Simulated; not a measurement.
Reactions of `Cl[SiH]1CO1`.

Program: an electronic-structure code. Geometries: PBE0-D4/def2-TZVP. ΔE: electronic, gas phase. CCSD(T)/CBS is the MP2 limit (def2-TZVPP, def2-QZVPP) plus CCSD(T) − MP2 in def2-TZVPP, frozen cores. This one scheme is used for every species. Elements past krypton have def2 core potentials. For Ag, I, Te outer-core shells are correlated without core-valence functions, which leaves a few kJ/mol of doubt a bond. One conformer a species, not always the lowest.

```
                                                               reaction  MP2/CBS(def2) (kcal/mol)  CCSD(T)/CBS(def2) (kcal/mol)
                          `Cl[SiH]1CO1` + H₂Te → `[TeH][SiH]1CO1` + HCl                       6.8                           7.7
  `Cl[SiH]1CO1` + `CO[SiH2]S[SiH3]` → `[SiH3]S[SiH]1CO1` + `CO[SiH2]Cl`                      -1.3                          -1.2
                                         `Cl[SiH]1CO1` → `ClC1O[SiH2]1`                      38.5                          37.5
              `Cl[SiH]1CO1` + `BB[SiH2]C` → `B[SiH]1CO1` + `C[SiH2]BCl`                       7.8                           6.8
                   `Cl[SiH]1CO1` + `N[SiH3]` → `[SiH3]N[SiH]1CO1` + HCl                       4.9                           4.3
                                             `Cl[SiH]1CO1` → `CO[Si]Cl`                     -11.9                         -14.6
                  `Cl[SiH]1CO1` + `[Ag][I]` → `I[SiH]1CO1` + `[Cl][Ag]`                      18.5                          18.2
               `Cl[SiH]1CO1` + `CC(C)=CN` → `N[Si]1(Cl)CO1` + `C=C(C)C`                     -31.9                         -31.3
`Cl[SiH]1CO1` + `C[SiH](F)N[SiH3]` → `[SiH3]N[SiH]1CO1` + `C[SiH](F)Cl`                      -2.4                          -2.2
                                          `Cl[SiH]1CO1` → `O=C[SiH2]Cl`                      12.0                           9.3
```

Largest T1 diagnostic: 0.018, for `[Cl][Ag]`.

Wall times of runs on species here (2 to 14 atoms): PBE0-D4/def2-TZVPP single point (23 runs), 0.2 to 5.5 s each; MP2/def2-QZVPP single point (17 runs), 12 to 37 s each; PBE0-D4/def2-TZVP relaxation (23 runs), 0.65 s to 1.8 min each; PBE0-D4/def2-TZVP vibrational analysis (17 runs), 1.5 s to 3.7 min each. They ran on 2 to 4 threads of various AMD EPYC, Arm Neoverse and Intel Xeon processors (where recorded). Some hosts were shared with other jobs. The program was a development build.
